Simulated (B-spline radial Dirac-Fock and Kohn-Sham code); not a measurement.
The computed values come from a radial B-spline solver: Dirac-Fock (average of configuration) total-energy differences with a finite nucleus, the Breit interaction including its frequency dependence, and self-energy and vacuum-polarisation corrections. Free atoms and ions in their tabulated ground configurations, energies from the vacuum level.

Problem. Order these levels by binding energy, lowest first.
A. Sn⁺ 5s
B. Pb²⁺ 6s
C. Ra 6p3/2
D. Se 4s
E. Cd⁺ 5s
F. Cd²⁺ 4d3/2

Solution. E (15.54 eV), C (18.80 eV), A (20.43 eV), D (22.37 eV), B (29.78 eV), F (36.52 eV).
